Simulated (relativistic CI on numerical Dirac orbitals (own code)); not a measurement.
**Radial parameters of Lv61+**

Calculated at this level of theory: Dirac-Coulomb-Breit CI, separate exchange-only KLI orbitals for each configuration, QED by a radiative potential, unscaled Slater integrals (own radial code, finite nucleus).

Slater integrals F^k, G^k are unscaled and averaged over j, outside the closed core [Ar] 3d10; ζ comes from projecting the Hamiltonian with its Breit term on Σ l·s of the shell.

- 4s²4p⁶4d¹⁰4f⁹: F^2(4f,4f) = 482350, F^4(4f,4f) = 316610, F^6(4f,4f) = 232270, ζ(4f) = 113900 cm⁻¹; <r>(4f) = 0.2209, <r^2>(4f) = 0.05538 (bohr units).
- 4s²4p⁶4d⁹4f¹⁰: ζ(4d) = 521900, F^2(4f,4f) = 481790, F^4(4f,4f) = 316210, F^6(4f,4f) = 231980, F^2(4d,4f) = 419990, F^4(4d,4f) = 272010, G^1(4d,4f) = 416210, G^3(4d,4f) = 290630, G^5(4d,4f) = 214610, ζ(4f) = 113340 cm⁻¹; <r>(4d) = 0.2388, <r^2>(4d) = 0.06548, <r>(4f) = 0.2211, <r^2>(4f) = 0.05549 (bohr units).
- 4s²4p⁵4d¹⁰4f¹⁰: ζ(4p) = 5.4162e+06, F^2(4f,4f) = 481900, F^4(4f,4f) = 316290, F^6(4f,4f) = 232030, F^2(4p,4f) = 434200, G^2(4p,4f) = 343580, G^4(4p,4f) = 251770, ζ(4f) = 113150 cm⁻¹; <r>(4p) = 0.2306, <r^2>(4p) = 0.06096, <r>(4f) = 0.2211, <r^2>(4f) = 0.05547 (bohr units).

Averages of the first 8 configurations, taken without configuration mixing, which lowers the lowest level and can move excited configurations by several eV; other configurations of the list can lie among them:

```json
{"Configuration": "4s²4p⁶4d¹⁰4f⁹", "Parity": "odd", "States": "2002", "Average energy above the lowest level (eV)": "123.1"}
{"Configuration": "4s²4p⁶4d⁹4f¹⁰", "Parity": "even", "States": "10010", "Average energy above the lowest level (eV)": "705.2"}
{"Configuration": "4s²4p⁵4d¹⁰4f¹⁰", "Parity": "odd", "States": "6006", "Average energy above the lowest level (eV)": "1535.9"}
{"Configuration": "4s²4p⁶4d¹⁰4f⁷5s²", "Parity": "odd", "States": "3432", "Average energy above the lowest level (eV)": "1340.2"}
{"Configuration": "4s4p⁶4d¹⁰4f¹⁰", "Parity": "even", "States": "2002", "Average energy above the lowest level (eV)": "2465.7"}
{"Configuration": "4p⁶4d¹⁰4f¹¹", "Parity": "odd", "States": "364", "Average energy above the lowest level (eV)": "4813.9"}
{"Configuration": "4p⁶4d¹⁰4f¹⁰5s", "Parity": "even", "States": "2002", "Average energy above the lowest level (eV)": "5416.9"}
{"Configuration": "4p⁶4d¹⁰4f⁹5s²", "Parity": "odd", "States": "2002", "Average energy above the lowest level (eV)": "6038.8"}
```

Time and hardware: the run behind this needed 1.6 s of wall time on one thread (processor not recorded).
